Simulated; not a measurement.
Input:

```yaml
crystal:
  periodic: [false, false, false]
  atoms:
    - { symbol: B, position_ang: [0.0, 0.0, 0.0] }
    - { symbol: O, position_ang: [0.0, 0.0, 1.76] }
    - { symbol: H, position_ang: [-0.9095, -0.2814, 2.0971] }
    - { symbol: F, position_ang: [1.1431, 0.0, -0.66] }
    - { symbol: F, position_ang: [-1.1431, 0.0, -0.66] }
    - { symbol: Cl, position_ang: [0.0968, 2.0475, 0.6811] }
    - { symbol: H, position_ang: [0.0529, 1.1186, 1.6763] }
basis:
  gaussian: { orbitals: def2-SVP }
hamiltonian:
  xc: pbe
  dispersion: d4
relax:
  f_tol: 0.15
  max_steps: 25
  restrain:
    - { distance: [0, 5], at: 3.06, k: 30.0 }
    - { distance: [6, 1], at: 2.21, k: 30.0 }
    - { distance: [0, 1], at: 1.41, k: 30.0 }
    - { distance: [6, 5], at: 1.37, k: 30.0 }
output:
  orbitals: {}
```

Launched with:

```bash
$ dft run input.yaml --threads 2 --pin off --max-ram 3072MiB --backend cpu --events-out ev --progress --plain --runs-dir out
```

Hardware: 2 threads of Arm Neoverse V2, on a shared host.

**Question.** Roughly how long does this run take, and how much memory?

**Answer.** 14 s, with a peak of 0.14 GiB, for 10 ionic steps.
